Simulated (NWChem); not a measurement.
System: BPH₆; SMILES of its parts B.P

Here is an NWChem input.

```
start job
memory heap 200 mb stack 900 mb global 1100 mb
geometry units angstroms noautoz
  B      0.000000     0.000000    -1.369523
  H      0.767624     0.913046    -1.660165
  H      0.406910    -1.121305    -1.660165
  H     -1.174533     0.208258    -1.660165
  P      0.000000     0.000000     0.552373
  H      1.236461    -0.219223     1.235327
  H     -0.808083    -0.961195     1.235327
  H     -0.428378     1.180418     1.235327
end
basis spherical
  * library def2-tzvp
end
dft
  xc b3lyp
  iterations 150
  grid medium becke
end
task dft gradient
```

NWChem printed, in part:

```
             Northwest Computational Chemistry Package (NWChem) 7.3.0
             --------------------------------------------------------

 C3V symmetry detected

                             Geometry "geometry" -> ""
                             -------------------------

 Output coordinates in angstroms (scale by  1.889725989 to convert to a.u.)

  No.       Tag          Charge          X              Y              Z
 ---- ---------------- ---------- -------------- -------------- --------------
    1 B                    5.0000    -0.00000000    -0.00000000    -1.37581015
    2 H                    1.0000     0.84347490     0.84347490    -1.66645215
    3 H                    1.0000     0.30873324    -1.15220814    -1.66645215
    4 H                    1.0000    -1.15220814     0.30873324    -1.66645215
    5 P                   15.0000     0.00000000     0.00000000     0.54608585
    6 H                    1.0000     1.21295606    -0.32501060     1.22903985
    7 H                    1.0000    -0.88794546    -0.88794546     1.22903985
    8 H                    1.0000    -0.32501060     1.21295606     1.22903985

 Effective nuclear repulsion energy (a.u.)      58.9199828712

      Symmetry information
      --------------------

 Group name             C3v
 Group number             17
 Group order               6
 No. of unique centers     4

                                 NWChem DFT Module
                                 -----------------

 Summary of "ao basis" -> "ao basis" (spherical)
 ------------------------------------------------------------------------------
       Tag                 Description            Shells   Functions and Types
 ---------------- ------------------------------  ------  ---------------------
 B                         def2-tzvp                11       31   5s3p2d1f
 H                         def2-tzvp                 4        6   3s1p
 P                         def2-tzvp                13       37   5s5p2d1f

      Symmetry analysis of basis
      --------------------------

        a1         36
        a2          4
        e          64

  Rotation of axis

            General Information
            -------------------
          SCF calculation type: DFT
          Wavefunction type:  closed shell.
          No. of atoms     :     8
          No. of electrons :    26
           Alpha electrons :    13
            Beta electrons :    13
          Charge           :     0
          Spin multiplicity:     1
          Use of symmetry is: on ; symmetry adaption is: on
          Maximum number of iterations: 150
          AO basis - number of functions:   104
                     number of shells:    48
          Convergence on energy requested:  1.00D-06
          Convergence on density requested:  1.00D-05
          Convergence on gradient requested:  5.00D-04

              XC Information
              --------------
                         B3LYP Method XC Potential
                     Hartree-Fock (Exact) Exchange  0.200
                        Slater Exchange Functional  0.800 local
                    Becke 1988 Exchange Functional  0.720 non-local
              Lee-Yang-Parr Correlation Functional  0.810
                  VWN I RPA Correlation Functional  0.190 local

             Grid Information
             ----------------
          Grid used for XC integration:  medium
          Radial quadrature: Mura-Knowles
          Angular quadrature: Lebedev.
          Tag              B.-S. Rad. Rad. Pts. Rad. Cut. Ang. Pts.
          ---              ---------- --------- --------- ---------
          B                   0.85       49          10.0       434
          H                   0.35       45          11.0       434
          P                   1.00       88           9.0       590
          Grid pruning is: on
          Number of quadrature shells:   227
          Spatial weights used: Becke

      Superposition of Atomic Density Guess
      -------------------------------------

 Sum of atomic energies:        -368.18468236

      Non-variational initial energy
      ------------------------------

 Total energy =    -369.100339
 1-e energy   =    -623.279870
 2-e energy   =     195.259549
 HOMO         =      -0.385779
 LUMO         =       0.073043

      Symmetry analysis of molecular orbitals - initial
      -------------------------------------------------

  Numbering of irreducible representations:

     1 a1          2 a2          3 e

  Orbital symmetries:

     1 a1          2 a1          3 a1          4 a1          5 e
     6 e           7 a1          8 a1          9 e          10 e
    11 e          12 e          13 a1         14 a1         15 e
    16 e          17 a1         18 e          19 e          20 a1
    21 a1         22 e          23 e

   convergence    iter        energy       DeltaE   RMS-Dens  Diis-err
 ---------------- ----- ----------------- --------- --------- ---------
 d= 0,ls=0.0,diis     1   -369.7860859165 -4.29D+02  6.48D-03  5.37D-01
 d= 0,ls=0.0,diis     2   -369.8136379262 -2.76D-02  3.92D-03  1.11D-01
 d= 0,ls=0.0,diis     3   -369.8284016996 -1.48D-02  1.31D-03  4.19D-02
 d= 0,ls=0.0,diis     4   -369.8350678554 -6.67D-03  1.59D-04  3.61D-04
 d= 0,ls=0.0,diis     5   -369.8351291827 -6.13D-05  4.63D-05  3.26D-05
  Resetting Diis
 d= 0,ls=0.0,diis     6   -369.8351339123 -4.73D-06  1.17D-05  3.59D-06
 d= 0,ls=0.0,diis     7   -369.8351344278 -5.15D-07  8.83D-07  8.94D-09

         Total DFT energy =     -369.835134427753
      One electron energy =     -625.047234647700
           Coulomb energy =      225.829984458818
    Exchange-Corr. energy =      -29.537867110075
 Nuclear repulsion energy =       58.919982871204

 Numeric. integr. density =       25.999996675298

                  Occupations of the irreducible representations
                  ----------------------------------------------

                     irrep           alpha         beta
                     --------     --------     --------
                     a1                7.0          7.0
                     a2                0.0          0.0
                     e                 6.0          6.0

                       DFT Final Molecular Orbital Analysis
                       ------------------------------------

 Vector   11  Occ=2.000000D+00  E=-3.242512D-01  Symmetry=a1
              MO Center= -2.1D-14,  1.8D-14, -6.8D-01, r^2= 2.8D+00
   Bfn.  Coefficient  Atom+Function         Bfn.  Coefficient  Atom+Function
  ----- ------------  ---------------      ----- ------------  ---------------
    66      0.324646  5 P  pz                53     -0.243538  5 P  s
     8     -0.229867  1 B  pz                54     -0.228923  5 P  s
    69      0.198342  5 P  pz                63      0.158061  5 P  pz
     4      0.144540  1 B  s                 52      0.144299  5 P  s
    57     -0.131326  5 P  pz                11     -0.123822  1 B  pz

 Vector   12  Occ=2.000000D+00  E=-3.091408D-01  Symmetry=e
              MO Center=  1.0D-01,  2.8D-01, -1.4D+00, r^2= 2.2D+00
   Bfn.  Coefficient  Atom+Function         Bfn.  Coefficient  Atom+Function
  ----- ------------  ---------------      ----- ------------  ---------------
     6      0.243699  1 B  px                33      0.240316  2 H  s
    34      0.171463  2 H  s                 45     -0.167017  4 H  s
    32      0.159470  2 H  s                  9      0.156313  1 B  px
     7      0.154127  1 B  py                46     -0.119165  4 H  s
    44     -0.110830  4 H  s                 10      0.098860  1 B  py

 Vector   13  Occ=2.000000D+00  E=-3.091408D-01  Symmetry=e
              MO Center= -1.0D-01, -2.8D-01, -1.4D+00, r^2= 2.2D+00
   Bfn.  Coefficient  Atom+Function         Bfn.  Coefficient  Atom+Function
  ----- ------------  ---------------      ----- ------------  ---------------
     7      0.243699  1 B  py                39     -0.235174  3 H  s
    45      0.181065  4 H  s                 40     -0.167794  3 H  s
    10      0.156313  1 B  py                38     -0.156058  3 H  s
     6     -0.154127  1 B  px                46      0.129188  4 H  s
    44      0.120152  4 H  s                  9     -0.098860  1 B  px

 Vector   14  Occ=0.000000D+00  E= 3.333951D-04  Symmetry=a1
              MO Center=  2.7D-16,  5.7D-16,  9.6D-01, r^2= 5.6D+00
   Bfn.  Coefficient  Atom+Function         Bfn.  Coefficient  Atom+Function
  ----- ------------  ---------------      ----- ------------  ---------------
    54      2.481467  5 P  s                  5     -0.986274  1 B  s
    89     -0.755308  6 H  s                 95     -0.755308  7 H  s
   101     -0.755308  8 H  s                 14     -0.512686  1 B  pz
    11     -0.466439  1 B  pz                52     -0.232429  5 P  s
    53      0.224782  5 P  s                 22     -0.197306  1 B  d  0

[...]

                         DFT ENERGY GRADIENTS

    atom               coordinates                        gradient
                 x          y          z           x          y          z
   1 B      -0.000000  -0.000000  -2.599904   -0.000000  -0.000000   0.007516
   2 H       1.593936   1.593936  -3.149138    0.006280   0.006280  -0.001893
   3 H       0.583421  -2.177358  -3.149138    0.002299  -0.008579  -0.001893
   4 H      -2.177358   0.583421  -3.149138   -0.008579   0.002299  -0.001893
   5 P       0.000000   0.000000   1.031953   -0.000000   0.000000  -0.016712
   6 H       2.292155  -0.614181   2.322549    0.007292  -0.001954   0.004958
   7 H      -1.677974  -1.677974   2.322549   -0.005338  -0.005338   0.004958
   8 H      -0.614181   2.292155   2.322549   -0.001954   0.007292   0.004958
```

Level: B3LYP/def2-TZVP. Coordinates come from a PBE-D3(BJ)/def2-SVP optimisation.
